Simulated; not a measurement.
Species: the hassium ion Hs+. Configuration: [Hg] 5f14 6p5.5 6d5.5 7s2 (fractional occupations, a model configuration). Method: scalar-relativistic Kohn-Sham, PBE, spin-polarised, spherical densities, finite nucleus; open shells are filled with parallel spins first (spin-orbit coupling, left out, can overturn this in heavy ions); Fermi nuclear charge, rms radius 5.97 fm (estimated from 0.836 A^(1/3) + 0.57 fm); computed with a radial shooting solver on a logarithmic mesh with Libxc functionals.

Radial electron density D(r) = 4 pi r^2 rho(r):

| r (bohr) | D(r) (e/bohr) | spin D(r) |
|---|---|---|
| 0.0007404 | 39.51 | -0.0000168 |
| 0.0008689 | 46.99 | -0.0000179 |
| 0.001012 | 55.10 | -0.0000179 |
| 0.001187 | 64.74 | -0.0000157 |
| 0.001382 | 74.94 | -0.0000102 |
| 0.001622 | 86.69 | 0.00000198 |
| 0.001888 | 98.65 | 0.0000232 |
| 0.002216 | 111.8 | 0.0000619 |
| 0.002579 | 124.4 | 0.000123 |
| 0.003027 | 137.2 | 0.000228 |
| 0.003524 | 148.2 | 0.000385 |
| 0.004135 | 157.7 | 0.000644 |
| 0.004814 | 164.0 | 0.00102 |
| 0.005649 | 167.0 | 0.00161 |
| 0.006576 | 166.0 | 0.00245 |
| 0.007717 | 161.3 | 0.00370 |
| 0.008984 | 154.4 | 0.00537 |
| 0.01054 | 146.7 | 0.00776 |
| 0.01227 | 141.9 | 0.0107 |
| 0.01429 | 142.5 | 0.0144 |
| 0.01677 | 151.2 | 0.0190 |
| 0.01952 | 167.6 | 0.0240 |
| 0.02291 | 190.1 | 0.0300 |
| 0.02667 | 210.4 | 0.0369 |
| 0.0313 | 222.8 | 0.0469 |
| 0.03643 | 220.6 | 0.0613 |
| 0.04275 | 205.0 | 0.0851 |
| 0.04977 | 186.3 | 0.117 |
| 0.05841 | 176.8 | 0.155 |
| 0.068 | 185.4 | 0.181 |
| 0.0798 | 207.1 | 0.173 |
| 0.0929 | 221.3 | 0.117 |
| 0.109 | 211.6 | 0.0266 |
| 0.1269 | 181.7 | -0.0259 |
| 0.1489 | 153.2 | 0.0304 |
| 0.1734 | 149.9 | 0.187 |
| 0.2035 | 165.2 | 0.326 |
| 0.2369 | 169.1 | 0.287 |
| 0.278 | 143.0 | 0.0901 |
| 0.3236 | 102.6 | 0.00310 |
| 0.3767 | 73.54 | 0.215 |
| 0.4421 | 65.91 | 0.599 |
| 0.5146 | 67.93 | 0.696 |
| 0.6039 | 63.79 | 0.342 |
| 0.7031 | 52.02 | -0.0306 |
| 0.8251 | 38.17 | 0.155 |
| 0.9605 | 27.90 | 1.04 |
| 1.127 | 20.15 | 2.30 |
| 1.312 | 14.54 | 3.21 |
| 1.54 | 10.00 | 3.47 |
| 1.793 | 6.893 | 3.08 |
| 2.104 | 4.615 | 2.27 |
| 2.449 | 3.044 | 1.45 |
| 2.874 | 1.793 | 0.748 |
| 3.346 | 0.9458 | 0.324 |
| 3.926 | 0.4026 | 0.104 |
| 4.571 | 0.1463 | 0.0252 |
| 5.364 | 0.03913 | 0.00302 |
| 6.245 | 0.008374 | -0.000155 |
| 7.328 | 0.001165 | -0.000145 |
| 8.531 | 0.0001230 | -0.0000283 |

D(r) has 5 maxima, at r = 0.00588, 0.0331, 0.0952, 0.226, 0.523 bohr, and minima at 0.0131, 0.0584, 0.164, 0.439 bohr, inside which lie 1.78, 10.54, 30.35, 63.00 electrons.

Timing: the calculation behind this took 0.47 s of wall time on one thread of Arm Neoverse N1. The host was shared with other jobs, which can slow a run.
